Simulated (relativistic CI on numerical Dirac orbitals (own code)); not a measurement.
# Slater and spin-orbit integrals, Rf80+

Computed by Dirac-Coulomb-Breit CI, orbitals from a KLI potential per configuration, model QED, unscaled Slater integrals (own radial code, finite nucleus).

Slater integrals F^k, G^k are unscaled and averaged over j, outside the closed core [Ne]; ζ comes from projecting the Hamiltonian with its Breit term on Σ l·s of the shell.

- 3s2 3p6 3d6: F^2(3d,3d) = 909000, F^4(3d,3d) = 586960, ζ(3d) = 1.1288e+06 cm⁻¹; <r>(3d) = 0.1122, <r^2>(3d) = 0.01458 (bohr units).
- 3s2 3p5 3d7: ζ(3p) = 9.905e+06, F^2(3d,3d) = 908330, F^4(3d,3d) = 586510, F^2(3p,3d) = 795100, G^1(3p,3d) = 849320, G^3(3p,3d) = 563440, ζ(3d) = 1.1236e+06 cm⁻¹; <r>(3p) = 0.1218, <r^2>(3p) = 0.01739, <r>(3d) = 0.1122, <r^2>(3d) = 0.0146 (bohr units).
- 3s2 3p4 3d8: F^2(3p,3p) = 777970, ζ(3p) = 9.9051e+06, F^2(3d,3d) = 907650, F^4(3d,3d) = 586040, F^2(3p,3d) = 794810, G^1(3p,3d) = 849390, G^3(3p,3d) = 563380, ζ(3d) = 1.1184e+06 cm⁻¹; <r>(3p) = 0.1218, <r^2>(3p) = 0.0174, <r>(3d) = 0.1123, <r^2>(3d) = 0.01462 (bohr units).

Problem. Give the Racah parameters of the d shell in 3s2 3p6 3d6.

Solution. B = F²/49 − 5F⁴/441 = 11896 cm⁻¹ and C = 35F⁴/441 = 46584 cm⁻¹.

Averages of the first 10 configurations, taken without configuration mixing, which lowers the lowest level and can move excited configurations by several eV; other configurations of the list can lie among them:

| Configuration | Parity | States | Average energy above the lowest level (eV) |
| --- | --- | --- | --- |
| 3s2 3p6 3d6 | even | 210 | 574.4 |
| 3s2 3p5 3d7 | odd | 720 | 1942.6 |
| 3s2 3p4 3d8 | even | 675 | 3323.8 |
| 3s 3p6 3d7 | even | 240 | 3582.4 |
| 3p6 3d8 | even | 45 | 6608.0 |
| 3s 3p5 3d8 | odd | 540 | 4947.9 |
| 3s2 3p6 3d5 4s | even | 504 | 4492.9 |
| 3s2 3p6 3d5 4p | odd | 1512 | 5121.3 |
| 3s2 3p4 3d7 4s | even | 3600 | 7215.5 |
| 3s2 3p6 3d5 4d | even | 2520 | 5655.6 |

The run behind this needed 2.3 s on one thread (processor not recorded).
